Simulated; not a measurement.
A set of 12 reactions (ligand exchange), with CCSD(T)/CBS values in kJ/mol:

| reaction | ΔE |
| --- | --- |
| `C[SiH2]OB[SiH3]` + `[OH][In]([SH])[Br]` → `[SiH3][O][In]([SH])[Br]` + `BO[SiH2]C` | -126.2 |
| `N[Si](F)([SiH3])Cl` + `O[SiH3]` → `N[Si]([SiH3])(Cl)O[SiH3]` + H–F | 15.9 |
| `[GeH3][NH][GeH3]` + HCl → `[Cl][GeH3]` + `[NH2][GeH3]` | -59.9 |
| `[GaH2][I]` + `[SiH3]N[SiH3]` → `[SiH3][N]([SiH3])[GaH2]` + HI | 74.0 |
| `N=C(S)N[SiH2]O` + `C[NH][GeH3]` → `C[N]([GeH3])[SiH2]O` + `N=C(N)S` | -19.1 |
| `B[C@H]1C[Si@H]1Cl` + `[SiH3]N[SiH2]Cl` → `BN([SiH3])[SiH2]Cl` + `Cl[SiH]1CC1` | -68.6 |
| `C[SiH2]B(F)F` + `N=C=O` → `O=C=NB(F)F` + `C[SiH3]` | -116.2 |
| `[OH][Al]1[CH2][CH]1[SiH3]` + `BNCC` → `BN([SiH3])CC` + `[OH][Al]1[CH2][CH2]1` | -6.2 |
| `ClC[CH2][InH2]` + NH₃ → `[NH2][InH2]` + `CCCl` | -30.1 |
| `BC(=C)[O][GeH3]` + `[SH][GeH3]` → `[GeH3][S][GeH3]` + `BC(=C)O` | -33.8 |
| `O[SiH2]BO[SiH3]` + `[SiH3]P` → `O[SiH2]P[SiH3]` + `BO[SiH3]` | -63.1 |
| `B[SiH2]CS[SiH3]` + `CCO` → `B[SiH2]OCC` + `CS[SiH3]` | -93.3 |

Computed with an electronic-structure code on PBE0-D4/def2-TZVP structures; ΔE is electronic, products minus reactants. CCSD(T)/CBS adds triple-zeta CCSD(T) − MP2 to the extrapolated MP2 energy (def2 sets, frozen cores). This one scheme is used for every species. Functionals use def2-TZVPP. B3LYP here is the variant with VWN-RPA as its local correlation; programs differ in this. def2 core potentials past Kr. For Br, Ga, Ge, I, In outer-core shells are correlated without core-valence functions, which leaves a few kJ/mol of doubt a bond. Scalar relativity is left out up to krypton. Each species was taken in one conformer, which may not be the lowest. Close contacts that the SMILES don't draw, and that count in the energies: H···Al 1.90 Å in `[OH][Al]1[CH2][CH]1[SiH3]`; In···Cl 2.94 Å in `ClC[CH2][InH2]`.

(1) Give the mean, mean absolute and largest difference (level minus CCSD(T)/CBS, kJ/mol) for: PBE-D4, PBE0-D4, B3LYP-D4, ωB97X-V, PBE, r2SCAN, B3LYP, HF/def2-TZVPP, CCSD/def2-TZVPP, CCSD(T)/def2-TZVPP, HF/def2-QZVPP, SCS-MP2/def2-QZVPP, HF/CBS(def2), CCSD/CBS(def2). (An estimate is asked.)

The largest T1 diagnostic in the set is 0.018, for `N=C=O` (customary mark 0.02).

CCSD(T)/CBS is a level of theory with its own doubt, and the functionals carry their triple-zeta basis error, so these figures describe this set and don't rank the functionals.

Answers

(1) Computed: 
```csv
level,mean,mean absolute,largest
PBE-D4,5.8,8.6,30.2
PBE0-D4,3.5,6.3,18.5
B3LYP-D4,-1.1,4.1,-7.3
ωB97X-V,0.6,3.8,-7.2
PBE,6.8,11.0,30.6
r2SCAN,2.0,6.0,12.6
B3LYP,0.6,8.5,16.7
HF/def2-TZVPP,-6.6,17.7,30.5
CCSD/def2-TZVPP,-1.1,3.7,-6.2
CCSD(T)/def2-TZVPP,-0.3,2.4,-5.4
HF/def2-QZVPP,-7.0,18.1,29.7
SCS-MP2/def2-QZVPP,-3.0,4.4,-12.5
HF/CBS(def2),-7.1,18.2,29.6
CCSD/CBS(def2),-0.8,2.5,4.4
```

Wall times of runs on species here (2 to 15 atoms): PBE-D4/def2-TZVPP single point (48 runs), 0.2 to 13 s each on 2 to 4 threads, plus one NVIDIA H100 GPU for 3 of the runs; B3LYP-D4/def2-TZVPP single point (48 runs), 0.25 to 17 s each on 2 to 4 threads, plus one NVIDIA H100 GPU for 3 of the runs; wB97X-V/def2-TZVPP single point (48 runs), 0.4 to 32 s each on 2 to 4 threads, plus one NVIDIA H100 GPU for 3 of the runs; MP2/def2-QZVPP single point (39 runs), 4.1 to 74 s each on 2 to 4 threads, plus one NVIDIA H100 GPU for 4 of the runs; PBE0-D4/def2-TZVP relaxation (48 runs), 0.65 to 92 s each on 2 to 4 threads, plus one NVIDIA H100 GPU for 5 of the runs; PBE0-D4/def2-TZVP vibrational analysis (38 runs), 1.2 s to 7.2 min each on 2 to 4 threads. They ran on various AMD EPYC, Arm Neoverse and Intel Xeon processors (where recorded). Some hosts and some GPUs were shared with other jobs. The program was a development build.
